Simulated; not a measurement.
Eu II, configuration [Kr] 4d10 4f7 5s2 5p5.75 6s1 6p0.25 (fractional occupations, a model configuration).

Calculated with a radial shooting solver on a logarithmic mesh with Libxc functionals: non-relativistic Kohn-Sham, PBE, spin-polarised, spherical densities, point nucleus; open shells are filled with parallel spins first (spin-orbit coupling, left out, can overturn this in heavy ions); relativity is left out, which matters for an element this heavy.

Energy parts (eV):
| part | energy |
|---|---|
| total | -283707.63 |
| kinetic | 283622.29 |
| electron-nucleus | -672803.66 |
| Hartree | 111816.42 |
| exchange-correlation | -6342.68 |

Orbitals (lengths in bohr, moments of r in powers of bohr; r(max) is where P^2 peaks):
1s up: occ. 1; eigenvalue (eV) -45552.89; r(max) 0.01597; <1/r> 62.46
1s down: occ. 1; eigenvalue (eV) -45552.87; r(max) 0.01597; <1/r> 62.46
2s up: occ. 1; eigenvalue (eV) -7228.055; r(max) 0.08752; <1/r> 14.50
2s down: occ. 1; eigenvalue (eV) -7227.971; r(max) 0.08752; <1/r> 14.50
2p up: occ. 3; eigenvalue (eV) -6870.706; r(max) 0.06816; <1/r> 14.53
2p down: occ. 3; eigenvalue (eV) -6870.649; r(max) 0.06816; <1/r> 14.53
3s up: occ. 1; eigenvalue (eV) -1589.225; r(max) 0.2443; <1/r> 5.453
3s down: occ. 1; eigenvalue (eV) -1586.285; r(max) 0.2441; <1/r> 5.460
3p up: occ. 3; eigenvalue (eV) -1430.814; r(max) 0.2315; <1/r> 5.392
3p down: occ. 3; eigenvalue (eV) -1428.130; r(max) 0.2313; <1/r> 5.399
3d up: occ. 5; eigenvalue (eV) -1135.617; r(max) 0.1851; <1/r> 5.289
3d down: occ. 5; eigenvalue (eV) -1133.676; r(max) 0.1849; <1/r> 5.295
4s up: occ. 1; eigenvalue (eV) -316.8611; r(max) 0.5588; <1/r> 2.320
4s down: occ. 1; eigenvalue (eV) -310.9913; r(max) 0.5586; <1/r> 2.319
4p up: occ. 3; eigenvalue (eV) -255.4799; r(max) 0.5650; <1/r> 2.226
4p down: occ. 3; eigenvalue (eV) -249.6143; r(max) 0.5648; <1/r> 2.224
4d up: occ. 5; eigenvalue (eV) -146.4237; r(max) 0.5742; <1/r> 2.017
4d down: occ. 5; eigenvalue (eV) -140.5729; r(max) 0.5740; <1/r> 2.014
4f up: occ. 7; eigenvalue (eV) -15.3531; r(max) 0.5804; <1/r> 1.483
4f down: occ. 0; eigenvalue (eV) -10.1090; r(max) 0.5836; <1/r> 1.433
5s up: occ. 1; eigenvalue (eV) -47.7095; r(max) 1.307; <1/r> 0.8976
5s down: occ. 1; eigenvalue (eV) -44.6949; r(max) 1.326; <1/r> 0.8771
5p up: occ. 3; eigenvalue (eV) -31.3147; r(max) 1.430; <1/r> 0.7903
5p down: occ. 2.75; eigenvalue (eV) -28.8539; r(max) 1.458; <1/r> 0.7681
6s up: occ. 1; eigenvalue (eV) -8.9897; r(max) 3.534; <1/r> 0.3166
6p up: occ. 0.25; eigenvalue (eV) -6.1226; r(max) 4.212; <1/r> 0.2607

The highest occupied level is 6p up at -6.123 eV. The configuration is held as typed, so some empty levels lie below it. The density falls to 0.001 e/bohr^3 at r = 4.77 bohr. The electron density at the nucleus is 1.779e+05 e/bohr^3.

Time and hardware: the calculation behind this took 0.22 s of wall time on one thread (processor not recorded).
